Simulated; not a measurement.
InMe2(NH2) (C2H8InN), relaxed as a singlet with RKS r2SCAN-D4/def2-SVP, starting from the GFN2-xTB geometry. Force threshold 0.02 eV/Å.

In the def2 sets In takes a core potential; there is no spin–orbit coupling.

Start:

```xyz
12

In   -0.030    0.082    0.095
C     2.174   -0.088   -0.216
H     2.687    0.581    0.472
H     2.408    0.201   -1.239
H     2.508   -1.111   -0.052
C    -1.668   -1.224   -0.682
H    -2.602   -0.667   -0.650
H    -1.761   -2.121   -0.072
H    -1.453   -1.516   -1.708
N    -0.661    1.822    0.982
H    -0.026    2.246    1.649
H    -1.575    1.795    1.421
```

| step | energy (eV) | largest force component (eV/Å) | SCF passes |
| --- | --- | --- | --- |
| 1 | -8864.9171 | 1.022 | 27 |
| 2 | -8864.9831 | 0.251 | 29 |
| 3 | -8864.9954 | 0.296 | 30 |
| 4 | -8865.0045 | 0.373 | 29 |
| 5 | -8865.0054 | 0.252 | 29 |
| 6 (rejected) | -8864.9884 | 0.922 | 29 |
| 7 | -8865.0073 | 0.004 | 30 |

Force components are those of the run's own axes.

End:

Cartesian coordinates in Å:
```
In -0.0188 0.0482 0.0306
C 2.1283 -0.0865 -0.2094
H 2.6314 0.6163 0.4707
H 2.4072 0.1644 -1.2446
H 2.4837 -1.1063 0.0011
C -1.6376 -1.1968 -0.6874
H -2.5983 -0.6727 -0.5770
H -1.6774 -2.1289 -0.1021
H -1.4937 -1.4644 -1.7448
N -0.6266 1.6423 1.1386
H -0.0044 2.3143 1.5772
H -1.5939 1.8701 1.3473
```

By distances, no bond broke or formed. The bond that changes most is In1–C6, from 2.23 to 2.16 Å (atoms count from 1).

No frequencies were taken in this run, so the end may be a saddle point.

Hardware: 4 threads of Arm Neoverse V2 on a shared host. Wall time 17 s.
